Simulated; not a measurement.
(1) Predict a relaxed structure of HfCp*F3 (C10H15F3Hf), charge 0, singlet, at r2SCAN-D4/def2-SVP.

Results:

(1) 
Cartesian coordinates in Å:
```
Hf -0.131 1.232 -1.326
C -2.370 -1.311 -0.446
C -1.055 -0.712 -0.051
C 0.221 -1.112 -0.568
C 0.448 -2.188 -1.587
C 1.231 -0.325 0.075
C 2.706 -0.443 -0.152
C 0.576 0.577 0.972
C 1.224 1.600 1.856
C -0.835 0.335 0.898
C -1.871 1.068 1.694
H -2.515 -2.292 0.037
H -2.436 -1.461 -1.535
H -3.214 -0.670 -0.152
H 1.382 -2.030 -2.148
H -0.376 -2.239 -2.315
H 0.521 -3.179 -1.107
H 3.232 0.493 0.088
H 3.137 -1.238 0.480
H 2.939 -0.685 -1.199
H 2.252 1.825 1.538
H 1.274 1.244 2.900
H 0.660 2.546 1.860
H -1.669 2.151 1.717
H -1.890 0.712 2.739
H -2.881 0.927 1.281
F 1.534 1.469 -2.282
F -0.631 2.967 -0.629
F -1.463 0.739 -2.640
```
The metal has 8 neighbours: C 2.50 Å, C 2.49 Å, C 2.50 Å, C 2.49 Å, C 2.50 Å, F 1.93 Å, F 1.94 Å, F 1.93 Å. This is one stationary point.

In the def2 sets Hf takes a core potential; there is no spin–orbit coupling. The relaxation made no stability test and no search for a lower SCF solution.

Timing: the r2SCAN-D4/def2-SVP relaxation behind this (29 atoms in its input) needed 4.9 min of wall time on 4 threads of Arm Neoverse V1. Command: `dft run in.yaml --threads 4 --pin off --events-out ev --progress --plain --max-ram 6963MiB`. The host was shared, and the program was a development build.
